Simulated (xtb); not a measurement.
xtb input (GFN1-xTB):

```bash
xtb mol.xyz --gfn 1 --sp --chrg 0 --uhf 0
```
mol.xyz:
```
8

C     -1.18435373     0.16935220     0.19993842
C      0.30797163     0.19384436     0.42277407
F      0.96245726    -0.39075444    -0.66767914
H     -1.54195153    -0.85550142     0.09361523
H     -1.69398739     0.62584095     1.05159404
H     -1.44953683     0.72679353    -0.69919608
H      0.59445859    -0.37365740     1.31119492
H      0.68719436     1.21413485     0.51562919
```

Output:

```
           -------------------------------------------------
          |                Calculation Setup                |
           -------------------------------------------------

           -------------------------------------------------
          |                 G F N 1 - x T B                 |
           -------------------------------------------------

        Reference                      10.1021/acs.jctc.7b00118
      * Hamiltonian:
        H0-scaling (s, p, d)           1.850000    2.250000    2.000000
        zeta-weighting                 0.000000
      * Dispersion:
        s8                             2.400000
        a1                             0.630000
        a2                             5.000000
        s9                             0.000000
      * Repulsion:
        kExp                           1.500000
        rExp                           1.000000
      * Coulomb:
        alpha                          2.000000
        third order                    atomic
        anisotropic                    false
      * Halogen bond correction:
        rad-scale                      1.300000
        damping                        0.440000

          ...................................................
          :                      SETUP                      :
          :.................................................:
          :  # basis functions                  22          :
          :  # atomic orbitals                  22          :
          :  # shells                           16          :
          :  # electrons                        20          :
          :  # halogen bonds                     0          :
          :  max. iterations                   250          :
          :  Hamiltonian                  GFN1-xTB          :
          :  restarted?                      false          :
          :  GBSA solvation                  false          :
          :  PC potential                    false          :
          :  electronic temp.          300.0000000     K    :
          :  accuracy                    1.0000000          :
          :  -> integral cutoff          0.2500000E+02      :
          :  -> integral neglect         0.1000000E-07      :
          :  -> SCF convergence          0.1000000E-05 Eh   :
          :  -> wf. convergence          0.2000000E-04 e    :
          :  Broyden damping             0.4000000          :
          :  net charge                          0          :
          :  unpaired electrons                  0          :
          ...................................................

 iter      E             dE          RMSdq      gap      omega  full diag
   1    -12.1450258 -0.121450E+02  0.696E+00    8.65       0.0  T
   2    -12.1698986 -0.248728E-01  0.420E+00    9.10       1.0  T
   3    -12.1703051 -0.406466E-03  0.756E-01    9.39       1.0  T
   4    -12.1708152 -0.510160E-03  0.922E-02    9.33       1.0  T
   5    -12.1708392 -0.239892E-04  0.426E-02    9.32       1.0  T
   6    -12.1708499 -0.106454E-04  0.757E-03    9.31       4.7  T
   7    -12.1708501 -0.273943E-06  0.471E-04    9.31      75.0  T
   8    -12.1708501 -0.431175E-09  0.290E-04    9.31     122.0  T
   9    -12.1708501 -0.405144E-09  0.110E-05    9.31    3219.0  T
  10    -12.1708501 -0.394351E-12  0.291E-06    9.31   12169.7  T

   *** convergence criteria satisfied after 10 iterations ***

         #    Occupation            Energy/Eh            Energy/eV
      -------------------------------------------------------------
         1        2.0000           -0.8311027             -22.6155
       ...           ...                  ...                  ...
         4        2.0000           -0.5857941             -15.9403
         5        2.0000           -0.5773955             -15.7117
         6        2.0000           -0.5541004             -15.0778
         7        2.0000           -0.5247083             -14.2780
         8        2.0000           -0.5227121             -14.2237
         9        2.0000           -0.4868239             -13.2472
        10        2.0000           -0.4812017             -13.0942 (HOMO)
        11                         -0.1389262              -3.7804 (LUMO)
        12                         -0.1275445              -3.4707
        13                         -0.0943022              -2.5661
        14                         -0.0764932              -2.0815
        15                         -0.0592314              -1.6118
       ...                                ...                  ...
        22                          0.4331474              11.7865
      -------------------------------------------------------------
                  HL-Gap            0.3422755 Eh            9.3138 eV
             Fermi-level           -0.3100640 Eh           -8.4373 eV

 SCC (total)                   0 d,  0 h,  0 min,  0.008 sec
 SCC setup                      ...        0 min,  0.000 sec (  0.979%)
 Dispersion                     ...        0 min,  0.000 sec (  0.414%)
 classical contributions        ...        0 min,  0.000 sec (  0.202%)
 integral evaluation            ...        0 min,  0.005 sec ( 63.248%)
 iterations                     ...        0 min,  0.001 sec ( 16.696%)
 molecular gradient             ...        0 min,  0.001 sec ( 17.068%)
 printout                       ...        0 min,  0.000 sec (  1.258%)

         :::::::::::::::::::::::::::::::::::::::::::::::::::::
         ::                     SUMMARY                     ::
         :::::::::::::::::::::::::::::::::::::::::::::::::::::
         :: total energy             -12.070954817897 Eh    ::
         :: gradient norm              0.024024270887 Eh/a0 ::
         :: HOMO-LUMO gap              9.313790347340 eV    ::
         ::.................................................::
         :: SCC energy               -12.170850139453 Eh    ::
         :: -> electrostatic           0.022353004578 Eh    ::
         :: repulsion energy           0.101291615983 Eh    ::
         :: dispersion energy         -0.001396294427 Eh    ::
         :: halogen bond corr.         0.000000000000 Eh    ::
         :: add. restraining           0.000000000000 Eh    ::
         :: total charge               0.000000000000 e     ::
         :::::::::::::::::::::::::::::::::::::::::::::::::::::

           -------------------------------------------------
          |                Property Printout                |
           -------------------------------------------------

    * Orbital Energies and Occupations

         #    Occupation            Energy/Eh            Energy/eV
      -------------------------------------------------------------
         1        2.0000           -0.8311027             -22.6155
         2        2.0000           -0.6682736             -18.1846
         3        2.0000           -0.6309662             -17.1695
         4        2.0000           -0.5857941             -15.9403
         5        2.0000           -0.5773955             -15.7117
         6        2.0000           -0.5541004             -15.0778
         7        2.0000           -0.5247083             -14.2780
         8        2.0000           -0.5227121             -14.2237
         9        2.0000           -0.4868239             -13.2472
        10        2.0000           -0.4812017             -13.0942 (HOMO)
        11                         -0.1389262              -3.7804 (LUMO)
        12                         -0.1275445              -3.4707
        13                         -0.0943022              -2.5661
        14                         -0.0764932              -2.0815
        15                         -0.0592314              -1.6118
        16                         -0.0472390              -1.2854
Note: The following floating-point exceptions are signalling: IEEE_DENORMAL
normal termination of xtb
        17                          0.1211962               3.2979
        18                          0.1974763               5.3736
        19                          0.2538371               6.9073
        20                          0.3155290               8.5860
        21                          0.3478481               9.4654
        22                          0.4331474              11.7865
      -------------------------------------------------------------
                  HL-Gap            0.3422755 Eh            9.3138 eV
             Fermi-level           -0.3100640 Eh           -8.4373 eV

  Mulliken/CM5 charges         n(s)   n(p)   n(d)
     1C    -0.09981 -0.24793   1.009  3.091  0.000
     2C     0.20739  0.11816   1.025  2.768  0.000
     3F    -0.29598 -0.32480   1.836  5.460  0.000
     4H     0.04664  0.09872   0.953  0.000  0.000
     5H     0.03696  0.08816   0.963  0.000  0.000
     6H     0.04664  0.09872   0.953  0.000  0.000
     7H     0.02908  0.08449   0.971  0.000  0.000
     8H     0.02908  0.08449   0.971  0.000  0.000

Wiberg/Mayer (AO) data.
largest (>0.10) Wiberg bond orders for each atom

 ---------------------------------------------------------------------------
     #   Z sym  total        # sym  WBO       # sym  WBO       # sym  WBO
 ---------------------------------------------------------------------------
     1   6 C    3.995 --     2 C    1.023     4 H    0.985     6 H    0.985
                             5 H    0.983
     2   6 C    3.879 --     1 C    1.023     7 H    0.977     8 H    0.977
                             3 F    0.897
     3   9 F    0.982 --     2 C    0.897
     4   1 H    1.004 --     1 C    0.985
     5   1 H    1.003 --     1 C    0.983
     6   1 H    1.004 --     1 C    0.985
     7   1 H    1.017 --     2 C    0.977
     8   1 H    1.017 --     2 C    0.977
 ---------------------------------------------------------------------------

Topologies differ in total number of bonds
Writing topology from bond orders to xtbtopo.mol

 dipole moment from electron density (au)
     X       Y       Z
  -0.5101   0.3781   0.6952  total (Debye):    2.393

           -------------------------------------------------
          | TOTAL ENERGY              -12.070954817897 Eh   |
          | GRADIENT NORM               0.024024270887 Eh/α |
          | HOMO-LUMO GAP               9.313790347340 eV   |
           -------------------------------------------------

------------------------------------------------------------------------
------------------------------------------------------------------------
 total:
 SCF:
```
